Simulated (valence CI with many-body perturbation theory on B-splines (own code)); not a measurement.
Valence orbitals of Lr LXXIII

Level of theory: valence CI with perturbative core correlation (CI+MBPT): three valence electrons over a frozen Dirac-Fock core [Ar] 3d10, a basis of 11 s, 11 p, 10 d, 8 f, 5 g, 2 h functions for each j, with the one-electron correlation potential Σ1, the two-electron term Σ2, the three-electron term Σ3, Breit, model QED; selected CI, second order for the rest, scaled by the run's own slope (own B-spline code, finite nucleus).

No measured spectrum was set against this ion. As an estimate, large intervals hold to a few tenths of a per cent, small ones and those within an open d or f shell to about a per cent.

These are the spectroscopic orbitals of the CI (the correlating ones are not listed), shaped by the core and the other valence electrons. h is the expectation value of the core's Dirac-Fock operator, without the valence repulsion; Σ1 is computed up to l = 3 at one energy for each symmetry, that of its lowest orbital but kept below the first core excitation, so for empty shells it is not the orbital's own correlation shift; Breit and QED include the response of the core, and the two lowest orbitals of each symmetry also the frequency dependence of Breit exchange, which makes a step in that column.

```
Orbital  h (hartree)  Σ1 (cm⁻¹)  Breit (cm⁻¹)  QED (cm⁻¹)  ⟨r⟩ (bohr)
  4s1/2      -235.25     -18516         62901       46941      0.2409
  5s1/2      -141.55      -6792         28260       21906      0.4012
  6s1/2      -94.478      -3329         14809       11836      0.6033
  7s1/2      -67.506      -1907          8838        7126      0.8461
  8s1/2      -50.624      -1202          5699        4619       1.130
  9s1/2      -39.364       -808          3890        3163       1.455
  4p1/2      -228.59     -20569         98235        8912      0.2352
  5p1/2      -138.28      -7587         44632        4169      0.3986
  6p1/2      -92.656      -3768         23440        2283      0.6028
  7p1/2      -66.391      -2174         14094        1384      0.8479
  8p1/2      -49.895      -1375          9132         901       1.134
  9p1/2      -38.861       -928          6254         619       1.461
  4p3/2      -206.24     -14919         45793        9857      0.2626
  5p3/2      -127.61      -6122         21563        4748      0.4334
  6p3/2      -86.744      -3183         13779        2652      0.6451
  7p3/2      -62.778      -1884          8422        1630      0.8978
  8p3/2      -47.527      -1212          5522        1072       1.192
  9p3/2      -37.226       -828          3816         742       1.526
  4d3/2      -196.88     -18467         41731       -1170      0.2483
  5d3/2      -123.07      -7296         19913        -466      0.4231
  6d3/2      -84.208      -3750         11050        -234      0.6385
  7d3/2      -61.219      -2209          6774        -134      0.8949
  8d3/2      -46.501      -1418          4451       -84.7       1.192
  4d5/2      -192.54     -16402         27006         814      0.2552
  5d5/2      -120.93      -6458         12328         486      0.4316
  6d5/2       -82.99      -3321          6904         299      0.6487
  7d5/2      -60.462      -1959          4190         194      0.9068
  8d5/2          -46      -1259          2737         132       1.206
  4f5/2      -182.98     -17199         19893       -1444      0.2263
  5f5/2      -116.62      -5716          8415        -687      0.4071
  6f5/2      -80.637      -2883          4389        -383      0.6278
  7f5/2      -59.029      -1706          2619        -236      0.8895
  4f7/2      -181.59     -15635          9826        -469      0.2293
  5f7/2      -115.86      -5241          4248        -191      0.4108
  6f7/2      -80.189      -2671          2302         -99      0.6321
  7f7/2      -58.745      -1590          1395       -58.8      0.8945
  5g7/2      -113.47                     1242        -208      0.3679
  6g7/2      -78.858                      979        -139      0.5909
  7g7/2      -57.928                      670       -93.4      0.8552
  5g9/2      -113.12                      257        27.0      0.3698
  6g9/2      -78.655                      206        -0.5      0.5930
  7g9/2      -57.798                      135        -5.3      0.8577
  6h9/2      -78.384                                           0.5297
 6h11/2      -78.254                                           0.5312
```

Among the shells of the start configuration 4s2 4p1, Σ1 is largest in size for 4p1/2, where it is 0.041 % of h.

Lowest root of each symmetry, sizes in configuration state functions:

| J | Parity | Roots | Reference | Variational | Second order | Change by selected CI (cm⁻¹) | Change by second order (cm⁻¹) |
| --- | --- | --- | --- | --- | --- | --- | --- |
| 1/2 | even | 14 | 82 | 9987 | 8730 | -5216 | 0 |
| 3/2 | even | 23 | 136 | 17518 | 13601 | -3701 | 0 |
| 5/2 | even | 24 | 150 | 21708 | 15155 | -4397 | 0 |
| 7/2 | even | 18 | 122 | 20833 | 12490 | -5309 | -2 |
| 9/2 | even | 10 | 84 | 15649 | 13886 | -5769 | -3 |
| 11/2 | even | 3 | 40 | 9556 | 17736 | -3841 | -5 |
| 13/2 | even | 1 | 18 | 5606 | 10925 | -7170 | -3 |
| 1/2 | odd | 18 | 72 | 12016 | 10537 | -5460 | 0 |
| 3/2 | odd | 27 | 122 | 20784 | 14868 | -4913 | 0 |
| 5/2 | odd | 27 | 132 | 23792 | 13035 | -4741 | 0 |
| 7/2 | odd | 22 | 112 | 23136 | 15009 | -4775 | -1 |
| 9/2 | odd | 14 | 70 | 19243 | 14996 | -2942 | -1 |
| 11/2 | odd | 6 | 37 | 12199 | 15147 | -5586 | -2 |
| 13/2 | odd | 2 | 13 | 6392 | 13119 | -5073 | -3 |

Timing: the run behind this needed 72 s (wall time) on one thread of Intel Xeon 6975P-C (Granite Rapids). The host was shared, so the time is rough.
